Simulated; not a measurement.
Values are calculated unless marked as measured or tabulated.
All-electron atom: Ac48+ in [Kr] 4d5.

Level of theory: Dirac Kohn-Sham, PBE, spin-unpolarised, spherical densities, finite nucleus; open shells fill j = l - 1/2 first; Fermi nuclear charge, rms radius 5.6697 fm (a radial shooting solver on a logarithmic mesh with Libxc functionals).

Energy parts (eV):
| part | energy |
|---|---|
| total | -657809.74 |
| kinetic | 800029.19 |
| electron-nucleus | -1585913.99 |
| Hartree | 137696.41 |
| exchange-correlation | -9621.35 |

Orbitals (lengths in bohr, moments of r in powers of bohr; r(max) is where P^2 peaks):
| orbital | occ. | eigenvalue (eV) | r(max) |
|---|---|---|---|
| 1s1/2 | 2 | -109122.2 | 0.008617 |
| 2s1/2 | 2 | -22053.85 | 0.05104 |
| 2p1/2 | 2 | -21346.56 | 0.03672 |
| 2p3/2 | 4 | -18095.62 | 0.04526 |
| 3s1/2 | 2 | -7210.947 | 0.1432 |
| 3p1/2 | 2 | -6893.516 | 0.1328 |
| 3p3/2 | 4 | -6133.397 | 0.1494 |
| 3d3/2 | 4 | -5629.276 | 0.1152 |
| 3d5/2 | 6 | -5471.501 | 0.1196 |
| 4s1/2 | 2 | -3263.410 | 0.3066 |
| 4p1/2 | 2 | -3122.016 | 0.3011 |
| 4p3/2 | 4 | -2879.325 | 0.3282 |
| 4d3/2 | 4 | -2658.587 | 0.3112 |
| 4d5/2 | 1 | -2608.584 | 0.3185 |

The highest occupied level is 4d5/2 at -2608.6 eV. For comparison, the ionisation energy in NIST's Atomic Spectra Database is 2639 eV (theoretical). In exact Kohn-Sham theory the highest level is minus the ionisation energy, but local and semilocal functionals leave it too shallow, through self-interaction and a potential that decays too fast; potentials with the right tail come closer. Summed over all electrons, <r^2> = 2.019 bohr^2, which gives a Langevin (diamagnetic) susceptibility term of -1.6 x 10^-6 cm^3/mol. The electron density at the nucleus is 4.847e+06 e/bohr^3.

Beside tabulated values, note that spin-unpolarised runs miss the spin-polarisation part of the exchange energy of open shells.

Run time: the calculation behind this took 0.11 s of wall time on one thread (processor not recorded).
